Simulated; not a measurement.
C6H8, SMILES CC#CC1CC1.

Coordinates come from a B3LYP-D3(BJ)/def2-SVP optimisation.

Two levels are set side by side: PBE/def2-SVPD and ωB97X-V/def2-SVPD. Energy differences of separate SCF runs at the same geometry; the states with an electron removed or added have multiplicity 2 and 2. Differences are taken from unrounded values.

| quantity | ωB97X-V |
|---|---|
| vertical ionisation energy (eV) | 8.90 |
| vertical singlet–triplet gap (eV) | 5.63 |

Q: What does PBE give, and how far is it from ωB97X-V? (The exact figures need the calculation; the answer reports its results.)

A: 
```json
[
 {"quantity": "vertical ionisation energy (eV)", "PBE": "8.58", "PBE minus ωB97X-V": "-0.32"},
 {"quantity": "vertical singlet–triplet gap (eV)", "PBE": "5.25", "PBE minus ωB97X-V": "-0.39"}
]
```
